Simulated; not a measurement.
Reactions of CH$_{6}$BrNOSi, SMILES `N[SiH](O)CBr`.

Computed with an electronic-structure code on PBE0-D4/def2-TZVP structures; ΔE is electronic, products minus reactants. CBS: MP2 limit from def2 TZ/QZ plus the TZ coupled-cluster correction, frozen cores. This one scheme is used for every species, atoms too. DFT in def2-TZVPP. B3LYP here is the variant with VWN-RPA as its local correlation; programs differ in this. Open shells (•) are unrestricted, without spin–orbit coupling. Spin–orbit coupling would lower the free atoms: a little for C, O, Si; clearly for Br. For Br, Ge outer-core shells are correlated without core-valence functions, so the limit isn't a true one: a few kJ/mol of doubt a bond, and 10 to 20 or more in all where bonds break to atoms. Scalar relativity is left out up to krypton. One conformer a species, not always the lowest.

```json
{"reaction": "`N[SiH](O)CBr` + HCl → `N[SiH](O)Cl` + `CBr`", "CCSD(T)/CBS(def2) (kcal/mol)": "-26.9"}
{"reaction": "`N[SiH](O)CBr` + NH₃ → `NC[SiH](N)O` + HBr", "CCSD(T)/CBS(def2) (kcal/mol)": "?"}
{"reaction": "`N[SiH](O)CBr` + CH₃NH₂ → `CN[SiH](N)O` + `CBr`", "CCSD(T)/CBS(def2) (kcal/mol)": "-17.0"}
{"reaction": "`N[SiH](O)CBr` → `NC[SiH](O)Br`", "CCSD(T)/CBS(def2) (kcal/mol)": "-2.4"}
{"reaction": "`N[SiH](O)CBr` + `[NH2][GeH3]` → `[NH2][GeH2][SiH](N)O` + `CBr`", "CCSD(T)/CBS(def2) (kcal/mol)": "?"}
{"reaction": "`N[SiH](O)CBr` + `N[SiH](O)O` → `N[Si@H](O)O[Si@@H](N)O` + `CBr`", "CCSD(T)/CBS(def2) (kcal/mol)": "-33.4"}
{"reaction": "`N[SiH](O)CBr` + `N[SiH2]N` → `N[SiH2]N[SiH](N)O` + `CBr`", "CCSD(T)/CBS(def2) (kcal/mol)": "?"}
{"reaction": "`N[SiH](O)CBr` → `CBr` + `N[Si]O`", "CCSD(T)/CBS(def2) (kcal/mol)": "32.3"}
{"reaction": "`N[SiH](O)CBr` → Br• + C• + 6 H• + N• + O• + Si•", "CCSD(T)/CBS(def2) (kcal/mol)": "936.8"}
{"reaction": "`N[SiH](O)CBr` → `OCN[SiH2]Br`", "CCSD(T)/CBS(def2) (kcal/mol)": "21.5"}
```

Question: Fill in the missing values. (An estimate is asked.)

Answer: Computed: `N[SiH](O)CBr` + NH₃ → `NC[SiH](N)O` + HBr: +7.7 kcal/mol; `N[SiH](O)CBr` + `[NH2][GeH3]` → `[NH2][GeH2][SiH](N)O` + `CBr`: -1.2 kcal/mol; `N[SiH](O)CBr` + `N[SiH2]N` → `N[SiH2]N[SiH](N)O` + `CBr`: -21.5 kcal/mol.

Largest T1 diagnostic: 0.014, for `N[Si]O`.

Wall-clock times of runs on species here (2 to 15 atoms): PBE0-D4/def2-TZVPP single point (18 runs), 0.2 to 8 s each on 2 to 4 threads, plus one NVIDIA H100 GPU for 3 of the runs; CCSD(T)/def2-TZVPP single point (18 runs), 0.25 s to 4.5 min each on 2 to 4 threads, plus one NVIDIA H100 GPU for 8 of the runs; PBE0-D4/def2-TZVP relaxation (18 runs), 0.65 to 47 s each on 2 to 4 threads, plus one NVIDIA H100 GPU for 6 of the runs; PBE0-D4/def2-TZVP vibrational analysis (10 runs), 1.5 s to 2.2 min each on 2 threads. They ran on various AMD EPYC and Arm Neoverse processors (where recorded). Some hosts and some GPUs were shared with other jobs. The program was a development build.
